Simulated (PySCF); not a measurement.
CH₃Cl₂FGe.
Numbering: `[F:1][GeH2:2][CH:3]([Cl:4])[Cl:5]` (hydrogens: H6, H7 on Ge2; H8 on C3)

Torsions of this conformer, `[F:1][GeH2:2][CH:3]([Cl:4])[Cl:5]`: F1–Ge2–C3–Cl4 156°.

The closed-shell ground state was solved at several levels (PySCF, density fitting, gas phase). The structure is a single GFN2-xTB conformer in the gas phase; no vibrational or solvent corrections. Relativistic effects, spin–orbit coupling among them, are left out although an element past zinc is present.

```csv
level,basis functions,total energy (Eh),HOMO (eV),LUMO (eV),gap (eV),dipole (D)
CAM-B3LYP/def2-SVPD,159,-3136.6432,-9.82,0.20,10.02,1.55
PBE0/def2-SVPD,159,-3135.8377,-8.47,-0.77,7.70,1.50
```

What might PBE0/pcSseg-1 (138 basis functions) give for the same quantities?

Total energy -3136.1982 Eh, HOMO -8.43 eV, LUMO -0.54 eV, gap 7.89 eV, dipole 1.48 D.

Over all these levels, which gives the widest orbital gap and which the narrowest?

CAM-B3LYP/def2-SVPD (range-separated hybrid) has the widest, 10.02 eV, and PBE0/def2-SVPD (global hybrid, 25 % exact exchange) the narrowest, 7.70 eV. The two share the basis. From the narrowest to the widest the HOMO moves by -1.35 eV and the LUMO by +0.97 eV.

How far do the dipole and the HOMO energy spread over the levels?

The dipole runs from 1.48 to 1.55 D (mean 1.51 D) and the HOMO from -9.82 to -8.43 eV.

Wall times with 8 atoms in the input: PBE0/pcSseg-1 NMR shielding, 19 s on one thread of Arm Neoverse V1; TDDFT PBE0/def2-SVPD, 24 s on one thread of Arm Neoverse V1; TDDFT CAM-B3LYP/def2-SVPD, 49 s on one thread of Arm Neoverse N1. The times give a sense of scale, and aren't a controlled comparison. The hosts were shared, so the times are rough.
